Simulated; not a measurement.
Someone proposes this structure and relaxes it. [SiH2Cl2]+ (intended: bonds Si1–Cl2, Si1–Cl3, Si1–H4, Si1–H5), every atom displaced at random, sigma 0.40 A.

```xyz
5

Si    -0.3599    -0.2439    -0.5287
Cl     2.4026     0.9867     0.2602
Cl    -2.1413     1.0959    -0.4520
H     -0.0827    -1.1180     1.9551
H      0.1813    -0.7208    -1.2346
```
Charge +1, spin multiplicity 2.

Question: Does this structure survive relaxation with r2SCAN0/def2-TZVP, unrestricted, and what comes out?

Answer: After 21 energy evaluations the energy has fallen by 223.1 kcal/mol and the intended bonds are there. Against the start: Newly counted as bonds: Si1–Cl2 (3.13 → 1.97 Å), Si1–H4 (2.65 → 1.47 Å). The end point (Cs): first-order saddle, 118i cm⁻¹. The lowest imaginary mode moves mainly H5.
Pushed off the saddle, the structure relaxes by a further 0.03 kcal/mol and now the bonds are those of the previous point (now against before: sorted bond angles differing by up to 10°). The end point (C1): minimum.

Final geometry:
```xyz
5

Si    -0.0632    -0.0150     0.2135
Cl     1.7217     0.8647     0.0670
Cl    -1.6593     0.9717    -0.3652
H     -0.2090    -1.0253     1.2647
H      0.4045    -0.8036    -1.1532
```

At the end point <S²> = 0.76. Bonds are judged by distance (1.2 times the sum of covalent radii, 1.32 for bridging hydrogen, 1.5 where pieces are held stiffly; atoms across a flat four-ring of two O, N, S or halogen bridges, and doubly bridged s-block atoms, are not joined).
